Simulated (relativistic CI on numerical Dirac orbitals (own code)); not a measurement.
## One change at a time: Sg XLVIII

Base calculation: Dirac-Coulomb-Breit CI, KLI orbitals optimised for each configuration, model QED, unscaled Slater integrals.

Configurations in the expansion (outside the closed core [Ar] 3d10): 4s2.4p6.4d10.4f13, 4s2.4p6.4d9.4f14, 4s2.4p6.4d10.4f12.5s, 4s2.4p6.4d10.4f11.5s2, 4s2.4p6.4d10.4f12.5p, 4s2.4p5.4d10.4f14, 4s2.4p6.4d10.4f11.5s.5p, 4s2.4p6.4d10.4f12.5d, 4s2.4p6.4d9.4f13.5s, 4s2.4p6.4d10.4f11.5p2, 4s2.4p6.4d10.4f11.5s.5d, 4s2.4p6.4d9.4f12.5s2, 4s.4p6.4d10.4f14, 4s2.4p6.4d8.4f14.5s, 4s2.4p6.4d10.4f12.5f, 4s2.4p6.4d10.4f11.5p.5d, 4s2.4p6.4d9.4f13.5p, 4s2.4p6.4d9.4f12.5s.5p, 4s2.4p6.4d8.4f14.5p, 4s2.4p6.4d10.4f12.6s, 4s2.4p6.4d10.4f12.5g, 4s2.4p6.4d9.4f12.5p2, 4s2.4p6.4d10.4f11.5d2, 4s2.4p6.4d8.4f13.5s2, 4s2.4p6.4d10.4f12.6p, 4s2.4p6.4d9.4f13.5d, 4s2.4p5.4d10.4f12.5s2, 4s2.4p6.4d8.4f14.5d, 4s2.4p5.4d10.4f13.5s, 4s2.4p5.4d9.4f14.5s, 4s2.4p6.4d10.4f12.6d, 4s2.4p6.4d10.4f12.7s, 4s2.4p6.4d9.4f13.6s, 4p6.4d10.4f14.5s. Levels of other configurations are missing.

The lowest level and the first level of each name with at least 55 % of one term (blank where a level has no safe partner in the second run):

| Level | Base (eV) | Shift (eV) |
| --- | --- | --- |
| 4s2.4p6.4d10.4f13 2F°_7/2 | 0.000 | 0.000 |
| 4s2.4p6.4d10.4f13 2F°_5/2 | 27.659 | -0.021 |
| 4s2.4p6.4d10.4f12.5s 4H_13/2 | 355.504 | +0.055 |
| 4s2.4p6.4d10.4f12.5s 2H_11/2 | 357.527 | +0.073 |
| 4s2.4p6.4d10.4f12.5s 4F_9/2 | 357.745 | +0.044 |
| 4s2.4p6.4d10.4f12.5s 4H_11/2 | 383.155 | +0.179 |
| 4s2.4p6.4d10.4f12.5s 4H_9/2 | 383.160 | +0.176 |
| 4s2.4p6.4d10.4f12.5s 4F_7/2 | 385.174 | +0.159 |
| 4s2.4p6.4d10.4f12.5s 4F_5/2 | 386.548 | +0.163 |
| 4s2.4p6.4d10.4f12.5s 4P_5/2 | 392.808 | +0.137 |
| 4s2.4p6.4d10.4f12.5s 2I_13/2 | 394.535 | +0.127 |
| 4s2.4p6.4d10.4f12.5s 2I_11/2 | 394.688 | +0.130 |
| 4s2.4p6.4d10.4f12.5s 4P_3/2 | 397.179 | +0.114 |
| 4s2.4p6.4d10.4f12.5s 2P_1/2 | 398.594 | +0.122 |
| 4s2.4p6.4d10.4f12.5s 4H_7/2 | 411.500 | +0.283 |
| 4s2.4p6.4d10.4f12.5s 2S_1/2 | 434.294 | +0.174 |
| 4s2.4p6.4d10.4f12.5p 4G°_11/2 | 455.936 | -0.021 |
| 4s2.4p6.4d9.4f14 2D_5/2 | 473.419 | +0.075 |
| 4s2.4p6.4d10.4f12.5p 2K°_13/2 | 494.761 | +0.056 |
| 4s2.4p6.4d10.4f12.5p 2H°_11/2 | 495.558 | +0.065 |
| 4s2.4p6.4d9.4f14 2D_3/2 | 569.621 | -0.031 |
| 4s2.4p6.4d10.4f12.5p 4I°_15/2 | 655.607 | +0.264 |

At this charge energies of transitions that change n are usually good to better than 1 %, and those within a shell (Δn = 0) to a few per cent.

**Question.** One thing was changed in a second run, which moved the levels as shown. Which?
A. Breit term removed
B. non-relativistic limit
C. one mean potential for all configurations
D. QED terms removed
E. P86 correlation estimate
F. configuration mixing switched off

**Answer.** C. One mean potential for all configurations. One potential for all configurations removes the relaxation of the orbitals, which moves whole configurations and changes the integrals a little.

LS names give the leading component of a level, which can be under half, so a name can repeat, a term be missing and a line seem to break the LS rules.

Of two timed runs behind this, the shorter needed 14 s of wall time and the longer 17 s, on one thread (processor not recorded).
